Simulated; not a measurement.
Po LXI, configuration [Ar] 3d6 (the NIST ground configuration).

All-electron calculation, scalar-relativistic Kohn-Sham, LDA (Slater exchange, VWN5 correlation), spin-polarised, spherical densities, finite nucleus; open shells are filled with parallel spins first (spin-orbit coupling, left out, can overturn this in heavy ions); Fermi nuclear charge, rms radius 5.5628 fm. Program: a radial shooting solver on a logarithmic mesh with Libxc functionals.

Energy parts (eV):
total: -509999.96
kinetic: 590923.89
electron-nucleus: -1164397.76
Hartree: 69963.69
exchange-correlation: -6489.78

Orbitals (lengths in bohr, moments of r in powers of bohr; r(max) is where P^2 peaks):
orbital  occ.  eigenvalue (eV)    r(max)
1s up       1        -97232.37  0.009489
1s down     1        -97231.62  0.009489
2s up       1        -20822.39   0.05519
2s down     1        -20800.50   0.05517
2p up       3        -18375.02   0.04612
2p down     3        -18356.58   0.04608
3s up       1        -7732.747    0.1525
3s down     1        -7707.786    0.1526
3p up       3        -7025.754    0.1520
3p down     3        -7001.099    0.1522
3d up       5        -6400.692    0.1223
3d down     1        -6370.362    0.1225
4s up       0        -3946.133    0.3129
4s down     0        -3937.166    0.3134
4p up       0        -3668.931    0.3214
4p down     0        -3660.285    0.3220

The highest occupied level is 3d down at -6370.4 eV. The density falls to 0.001 e/bohr^3 at r = 0.54 bohr. The spin density at the nucleus is -145.4 e/bohr^3 (1s -37.3, 2s -329.0, 3s 220.9). The electron density at the nucleus is 3.454e+06 e/bohr^3 (large components only). For comparison, the ionisation energy in NIST's Atomic Spectra Database is 6405 eV (theoretical). In exact Kohn-Sham theory the highest level is minus the ionisation energy; the functional's error, spin-orbit coupling or QED terms that a run lacks, the filling of open shells and the uncertainty of a tabulated value can all part the two.

The calculation behind this took 0.13 s of wall time on one thread (processor not recorded).
